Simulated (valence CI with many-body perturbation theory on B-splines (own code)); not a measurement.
**Mc⁴²⁺: calculated level list**

Method: configuration interaction combined with many-body perturbation theory (CI+MBPT): five valence electrons over a frozen Dirac-Fock core [Xe] 4f14, a basis of 7 s, 7 p, 8 d, 6 f, 4 g, 1 h functions for each j, with the one-electron correlation potential Σ1, the two-electron term Σ2, the three-electron term Σ3, Breit, model QED; selected CI, second order for the rest, scaled by the run's own slope (own B-spline code, finite nucleus).

No measured spectrum was set against this ion. As an estimate, large intervals hold to a few tenths of a per cent, small ones and those within an open d or f shell to about a per cent. Among the levels kept, up to 280 cm⁻¹ of a level comes from second order outside the variational space, and about a tenth of that is noise between levels of different J, which matters for small intervals. The list stops below the first excitations out of the core. Only levels of the ground parity were solved; by the run's estimate the other parity begins above the list, which can be wrong where configurations are misplaced. The start configuration was taken from a lighter ion of the sequence.

Levels 1 to 28 of 28, with energies above the lowest level, (5d3/2^4 5d5/2) J=5/2. "Leading %" is the weight of the configuration and term that name the level; weights of strongly mixed levels are sums over their largest components and can fall short, so below about 35 % the name and the second component can differ from the true leading terms, or belong to a minority configuration. In the jj column 3d3/2^4 stands for four electrons in 3d with j = 3/2.

```tsv
No.	Configuration	Term	J	E (eV)	Leading %	Leading jj	Second component
1	5d5	2D	5/2	0.00	28	5d3/2^4 5d5/2 (99 %)	22 % 5d5 4P
2	5d5	6S	5/2	41.90	30	5d3/2^3 5d5/2^2 (98 %)	24 % 5d5 4P
3	5d5	4G	7/2	45.75	29	5d3/2^3 5d5/2^2 (100 %)	25 % 5d5 2F
4	5d5	4D	3/2	46.30	38	5d3/2^3 5d5/2^2 (99 %)	25 % 5d5 4P
5	5d5	2H	11/2	46.74	47	5d3/2^3 5d5/2^2 (100 %)	28 % 5d5 4G
6	5d5	2G	9/2	48.29	37	5d3/2^3 5d5/2^2 (99 %)	23 % 5d5 4F
7	5d5	2D	5/2	49.50	41	5d3/2^3 5d5/2^2 (99 %)	22 % 5d5 2F
8	5d5	2F	7/2	50.84	40	5d3/2^3 5d5/2^2 (99 %)	38 % 5d5 2G
9	5d5	2S	1/2	50.98	37	5d3/2^3 5d5/2^2 (98 %)	32 % 5d5 4P
10	5d5	2D	3/2	57.06	66	5d3/2^3 5d5/2^2 (98 %)	16 % 5d5 4F
11	5d5	6S	5/2	87.19	40	5d3/2^2 5d5/2^3 (98 %)	25 % 5d5 2D
12	5d5	4D	7/2	90.36	52	5d3/2^2 5d5/2^3 (100 %)	43 % 5d5 4G
13	5d5	4G	11/2	90.99	51	5d3/2^2 5d5/2^3 (100 %)	48 % 5d5 2I
14	5d5	4G	9/2	91.40	65	5d3/2^2 5d5/2^3 (99 %)	34 % 5d5 2G
15	5d5	4D	1/2	92.57	79	5d3/2^2 5d5/2^3 (99 %)	19 % 5d5 2S
16	5d5	2I	13/2	93.15	100	5d3/2^2 5d5/2^3 (100 %)	
17	5d5	4P	3/2	93.40	54	5d3/2^2 5d5/2^3 (99 %)	36 % 5d5 4F
18	5d5	2F	5/2	93.63	42	5d3/2^2 5d5/2^3 (99 %)	33 % 5d5 4D
19	5d5	2H	9/2	95.84	52	5d3/2^2 5d5/2^3 (100 %)	48 % 5d5 4F
20	5d5	2G	7/2	96.45	61	5d3/2^2 5d5/2^3 (100 %)	36 % 5d5 2F
21	5d5	4F	5/2	96.81	66	5d3/2^2 5d5/2^3 (99 %)	26 % 5d5 2D
22	5d5	2D	3/2	96.83	81	5d3/2^2 5d5/2^3 (98 %)	18 % 5d5 4D
23	5d5	4P	1/2	98.92	51	5d3/2^2 5d5/2^3 (96 %)	45 % 5d5 2P
24	5d5	2G	7/2	99.37	49	5d3/2^2 5d5/2^3 (99 %)	31 % 5d5 2F
25	5d5	2G	9/2	102.18	81	5d3/2^2 5d5/2^3 (99 %)	10 % 5d5 2H
26	5d5	2P	3/2	106.50	74	5d3/2^2 5d5/2^3 (99 %)	23 % 5d5 2D
27	5d5	2D	5/2	108.28	82	5d3/2^2 5d5/2^3 (98 %)	9 % 5d5 2F
28	5d5	4P	5/2	136.56	33	5d3/2 5d5/2^4 (99 %)	25 % 5d5 2F
```

The ionisation energy to 5d4 3P_0 of the next ion comes out as 1587.8 eV. All 28 levels together are meant to be complete up to 139.54 eV.

The run behind this needed 4.4 min of wall time on one thread of Arm Neoverse N1. The host was shared with other jobs.
